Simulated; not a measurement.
Results of a calculation; reference values are marked as such.
Gd4+, configuration [Xe] 4f6.

Level of theory: scalar-relativistic Kohn-Sham, PBE, spin-polarised, spherical densities, finite nucleus; open shells are filled with parallel spins first (spin-orbit coupling, left out, can overturn this in heavy ions); Fermi nuclear charge, rms radius 5.1569 fm (a radial shooting solver on a logarithmic mesh with Libxc functionals).

Energy parts (eV):
total: -306604.83
kinetic: 329192.81
electron-nucleus: -745151.09
Hartree: 116083.56
exchange-correlation: -6730.11

Orbitals (lengths in bohr, moments of r in powers of bohr):
\begin{tabular}{lrrr}
orbital & occ. & eigenvalue (eV) & <1/r> \\ \hline
1s up & 1 & -50140.60 & 71.64 \\
1s down & 1 & -50140.60 & 71.64 \\
2s up & 1 & -8317.783 & 16.62 \\
2s down & 1 & -8317.737 & 16.62 \\
2p up & 3 & -7407.570 & 15.52 \\
2p down & 3 & -7407.538 & 15.52 \\
3s up & 1 & -1881.784 & 6.096 \\
3s down & 1 & -1879.334 & 6.102 \\
3p up & 3 & -1599.737 & 5.731 \\
3p down & 3 & -1597.299 & 5.737 \\
3d up & 5 & -1226.945 & 5.437 \\
3d down & 5 & -1225.077 & 5.443 \\
4s up & 1 & -418.2200 & 2.575 \\
4s down & 1 & -412.5756 & 2.574 \\
4p up & 3 & -325.0249 & 2.369 \\
4p down & 3 & -319.4347 & 2.368 \\
4d up & 5 & -195.9986 & 2.094 \\
4d down & 5 & -190.4868 & 2.090 \\
4f up & 6 & -55.5353 & 1.601 \\
4f down & 0 & -50.5050 & 1.572 \\
5s up & 1 & -92.2291 & 1.035 \\
5s down & 1 & -89.5462 & 1.016 \\
5p up & 3 & -67.9932 & 0.8964 \\
5p down & 3 & -66.0067 & 0.8777 \\
\end{tabular}

The highest occupied level is 4f up at -55.535 eV. The electron density at the nucleus is 6.582e+05 e/bohr^3 (large components only). Spin moment in Bohr magnetons: 6. The spin density at the nucleus is 1.35 e/bohr^3 (1s 0.02, 2s -0.89, 3s -15.53, 4s 2.70, 5s 15.06).

The calculation behind this took 0.22 s of wall time on one thread (processor not recorded).
